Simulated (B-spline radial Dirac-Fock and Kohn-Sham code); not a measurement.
## Binding energies of Rn⁵⁷⁺

System: radon as Rn⁵⁷⁺, configuration [Ar] 3d10 4s1; nuclear rms radius 5.6915 fm (A = 222).

Model: Dirac-Fock (average of configuration) total-energy differences with a finite nucleus, the Breit interaction including its frequency dependence, and self-energy and vacuum-polarisation corrections. Program: a radial finite-basis atomic code. Correlation energy is missing from these numbers. Energies are counted from the vacuum level. Subshells whose hole state is unreliable or did not converge are left out.

All terms are in eV, carry their sign (relaxation lowers the binding energy) and add up to the binding energy; ⟨r⟩ is the mean radius of the orbital in the initial state.

```csv
subshell,−ε (Koopmans),relaxation,Gaunt,retardation,QED,binding energy,⟨r⟩ (bohr)
1s,102481.7,-57.61,-418.14,39.37,-202.28,101843.0,0.015
2s,21521.8,-21.63,-50.41,3.85,-32.34,21421.3,0.062
2p1/2,20817.9,-24.80,-84.76,8.49,-1.69,20715.1,0.051
2p3/2,18048.5,-20.62,-55.88,12.71,-4.01,17980.7,0.060
3p1/2,7364.8,-4.02,-18.45,1.69,-0.71,7343.3,0.150
3p3/2,6701.2,-3.10,-12.09,2.85,-1.18,6687.7,0.165
3d3/2,6224.3,-4.57,-9.02,0.97,0.46,6212.1,0.143
3d5/2,6084.5,-4.12,-6.64,1.05,0.11,6074.9,0.148
4s,3782.6,-0.25,-4.05,0.46,-2.73,3776.0,0.314
```

For the deepest level, K (1s), the Breit terms make up -0.372 % of the binding energy, QED -0.199 % and orbital relaxation -0.057 %.

Spin-orbit splittings: 2p 2734.5 eV, 3p 655.6 eV, 3d 137.2 eV.

Going to the tabulated ground configuration of the next ion removes an electron from N1 (4s), computed at 3776.0 eV. NIST lists 3777 ± 3 eV as the ionisation energy of this species (semi-empirical), +1.00 eV from the computed value, within the stated uncertainty.
